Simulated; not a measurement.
closo-1,6-C2B4 (C2H6B4). The state is a singlet with charge 0. Geometry PBE0-D4/def2-SVP.

```xyz
12

B     0.4312   -1.0042   -0.5154
B    -1.0635   -0.5459    0.1750
B     1.0638    0.5458   -0.1750
B    -0.4301    1.0048    0.5151
C    -0.3389    0.3500   -0.9654
C     0.3381   -0.3502    0.9656
H    -0.6793    0.7023   -1.9369
H     0.8554   -1.9952   -1.0235
H    -2.1128   -1.0839    0.3477
H     0.6789   -0.7025    1.9370
H     2.1130    1.0840   -0.3476
H    -0.8558    1.9950    1.0234
```

**Question.** Estimate the orbital energies around the gap (eV) with LDA (SPW92)/def2-TZVP, PBE-D4/def2-SVP, r2SCAN-D4/def2-TZVP, PBE0-D4/def2-SVP, PBE0-D4/def2-TZVP.

**Answer.** 
```tsv
orbital	LDA (SPW92)/def2-TZVP	PBE-D4/def2-SVP	r2SCAN-D4/def2-TZVP	PBE0-D4/def2-SVP	PBE0-D4/def2-TZVP
HOMO−5	-9.60	-9.54	-9.83	-11.03	-10.98
HOMO−4	-8.76	-8.59	-8.97	-10.04	-10.05
HOMO−3	-8.76	-8.59	-8.97	-10.04	-10.05
HOMO−2	-8.69	-8.57	-8.79	-9.82	-9.78
HOMO−1	-8.69	-8.57	-8.79	-9.82	-9.78
HOMO	-7.08	-6.87	-7.03	-7.87	-7.85
LUMO	-0.64	-0.33	-0.12	0.63	0.54
LUMO+1	-0.64	-0.33	-0.12	0.63	0.54
LUMO+2	0.03	0.38	0.73	1.37	1.02
LUMO+3	0.22	1.07	1.02	1.89	1.22
LUMO+4	0.52	1.26	1.37	2.18	1.27
LUMO+5	1.24	1.99	2.20	2.92	1.85
```

Timing: 5 timed runs behind this (inputs of 12 atoms) took 0.85 to 3.2 s of wall time each (median 1.1 s), on 4 threads of Arm Neoverse V2. Of these: PBE-D4/def2-SVP single point, 0.85 s; r2SCAN-D4/def2-TZVP single point, 3.2 s. This isn't a like-for-like benchmark. The hosts were shared with other jobs. The program was a development build.
